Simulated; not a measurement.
The numbers below are computed, except where a source is named.
Problem. Ts, configuration [Rn] 5f14 6d10 7s2 7p5 (a chosen configuration; the ground configuration is not known). Level of theory: scalar-relativistic Kohn-Sham, LDA (Slater exchange, Perdew-Wang correlation), spin-polarised, spherical densities, finite nucleus; open shells are filled with parallel spins first (spin-orbit coupling, left out, can overturn this in heavy ions); Fermi nuclear charge, rms radius 6.13 fm (estimated from 0.836 A^(1/3) + 0.57 fm) (a radial shooting solver on a logarithmic mesh with Libxc functionals). Some entries of the table are withheld. Estimate them.

orbital,occ.,eigenvalue (Ry),<1/r> (bohr^-1),<r> (bohr)
1s up,1,-15957.81,211.5,0.008973
1s down,1,-15957.81,211.5,0.008973
2s up,1,-3325.062,49.85,0.03776
2s down,1,-3325.061,49.85,0.03776
2p up,3,-2411.935,33.37,0.03921
2p down,3,-2411.935,33.37,0.03921
3s up,1,-901.7226,17.49,0.09928
3s down,1,-901.7221,17.49,0.09928
3p up,3,-659.7215,13.09,0.1105
3p down,3,-659.7210,13.09,0.1105
3d up,5,-526.4060,11.66,0.1026
3d down,5,-526.4055,11.66,0.1026
4s up,1,-264.2253,7.608,0.2117
4s down,1,-264.2246,7.608,0.2117
4p up,3,-186.0859,5.982,0.2417
4p down,3,-186.0853,5.982,0.2417
4d up,5,-135.5159,5.320,0.2500
4d down,5,-135.5152,5.320,0.2500
4f up,7,-90.33990,4.944,0.2361
4f down,7,-90.33924,4.944,0.2361
5s up,1,-72.40217,3.627,0.4140
5s down,1,-72.40104,3.627,0.4140
5p up,3,-45.99495,2.894,0.4853
5p down,3,-45.99378,2.894,0.4853
5d up,5,-27.22319,2.478,0.5441
5d down,5,-27.22177,2.478,0.5441
6s up,1,-15.18188,1.696,0.8212
6s down,1,-15.17907,1.696,0.8212
5f up,7,-10.30846,2.067,0.6253
5f down,7,-10.30663,2.067,0.6252
6p up,3,-7.59704,1.300,1.024
6p down,3,-7.59367,1.300,1.024
6d up,5,-2.30819,0.9615,1.351
6d down,5,-2.29908,0.9634,1.348
7s up,1,-1.83513,(1),1.871
7s down,1,-1.81157,(2),1.865
7p up,3,-0.48250,0.4441,(3)
7p down,2,-0.45080,0.4423,(4)

Solution. 
(1) 7s up <1/r> (bohr^-1): 0.6925
(2) 7s down <1/r> (bohr^-1): 0.6951
(3) 7p up <r> (bohr): 2.838
(4) 7p down <r> (bohr): 2.857

Timing: the calculation behind this took 0.3 s on one thread (processor not recorded).
